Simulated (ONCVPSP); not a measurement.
**Building the ONCV potential for francium (PBE, scalar-relativistic).**

```json
{"Element": "Fr (Z = 87)", "Generator": "ONCVPSP 4.0.1", "Type": "optimised norm-conserving Vanderbilt (ONCV)", "Functional": "PBE", "Relativity": "scalar-relativistic", "Frozen core": "[Xe] 4f14 5d10", "Valence charge": "9", "Reference configuration": "6s2 6p6 7p1", "Partial waves": "6s: rc 3.05 bohr, ncon 4, nbas 9, qcut 5.2 1/bohr, local; 6p+7p: rc 3.65 bohr, ncon 3, nbas 6, qcut 3.7 1/bohr, 3 projectors, debl 3.3 Ha; d scattering state at 0.41 Ha: rc 3.35 bohr, ncon 4, nbas 7, qcut 3 1/bohr, 1 projector", "Local potential": "the s channel", "Core correction": "none"}
```

In the d channel the program set the typed energies aside and used 0.050 Ha.

All-electron outer shells of the reference configuration (PBE, scalar-relativistic, ld1.x):

```tsv
shell	level (eV)	outermost node (bohr)	outermost maximum (bohr)
6s	-29.94	0.88	1.58
6p	-13.64	1.01	1.93
7p	-1.27	2.77	7.09
```

(1) Estimate the cutoffs (Ha) at which the residual kinetic energy of the hardest occupied pseudo-wave falls to 1 and 0.1 mHa per electron.

(2) Does the potential have ghost states?

(3) Which valence shell sets the plane-wave cutoff?

Answers

(1) 6.8 Ha and 8.5 Ha.

(2) No bound ghost flagged; no localised positive-energy state flagged.

(3) 6s: 7 Ha for 1 mHa per electron, against 3 Ha for 6p.

Its largest configuration-test error is -0.4 meV (6s2 6p6 7p0). 3 of 4 tests not solved or not reliable.

Timing: the ONCVPSP run behind this needed 6.4 s on one thread (processor not recorded).
